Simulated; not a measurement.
Starting geometry of a relaxation: InCl2 (intended: SMILES [Cl][In][Cl]), all coordinates scaled by 0.88.

```xyz
3

In     0.4783    -0.0313     0.5667
Cl     1.1194     0.3253    -1.4239
Cl    -1.5978    -0.2940     0.8572
```
Charge 0, spin multiplicity 2.

Does this structure survive relaxation with CAM-B3LYP/def2-TZVP with def2 ECPs, unrestricted, and what comes out?

After 5 energy evaluations the energy has fallen by 22.1 kcal/mol and the intended bonds are there. The end point (C2v): minimum.

Final geometry:
Bond lengths (Å): In1–Cl2 2.354, In1–Cl3 2.354; angles (°): Cl2–In1–Cl3 119.6.

At the end point <S²> = 0.76. Spin–orbit coupling is left out, which matters for heavy atoms. Bonds are judged by distance (1.2 times the sum of covalent radii, 1.32 for bridging hydrogen, 1.5 where pieces are held stiffly; atoms across a flat four-ring of two O, N, S or halogen bridges, and doubly bridged s-block atoms, are not joined).
